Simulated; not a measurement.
Results of a calculation; reference values are marked as such.
Bk88+, 9 electrons, occupied as [He] 2s2 2p5.

Level of theory: non-relativistic Kohn-Sham, LB94 model potential, spin-polarised, spherical densities, point nucleus; open shells are filled with parallel spins first (spin-orbit coupling, left out, can overturn this in heavy ions); relativity is left out, which matters for an element this heavy (a radial shooting solver on a logarithmic mesh with Libxc functionals).

Energy parts (hartree):
kinetic: 16961.3622
electron-nucleus: -34591.8237
Hartree: 818.2175
(The LB94 potential has no energy functional, so no total or exchange-correlation energy is given.)

Orbitals (lengths in bohr, moments of r in powers of bohr; r(max) is where P^2 peaks):
\begin{tabular}{lrrrrrr}
orbital & occ. & eigenvalue (hartree) & <r^2> & <r> & r(max) & <1/r> \\ \hline
1s up & 1 & -4482.217 & 0.0003232 & 0.01556 & 0.01035 & 96.54 \\
1s down & 1 & -4482.360 & 0.0003231 & 0.01556 & 0.01035 & 96.55 \\
2s up & 1 & -1051.251 & 0.004768 & 0.06390 & 0.05535 & 23.36 \\
2s down & 1 & -1050.183 & 0.004771 & 0.06392 & 0.05536 & 23.35 \\
2p up & 3 & -1035.331 & 0.003475 & 0.05373 & 0.04269 & 23.36 \\
2p down & 2 & -1034.229 & 0.003477 & 0.05374 & 0.04269 & 23.36 \\
\end{tabular}

The highest occupied level is 2p down at -28143 eV. The density falls to 0.001 e/bohr^3 at r = 0.25 bohr. The electron density at the nucleus is 6.427e+05 e/bohr^3. Summed over all electrons, <r^2> = 0.02757 bohr^2, which gives a Langevin (diamagnetic) susceptibility term of -0.0218 x 10^-6 cm^3/mol. Spin moment in Bohr magnetons: 1.

The calculation behind this needed 0.08 s of wall time on one thread (processor not recorded).
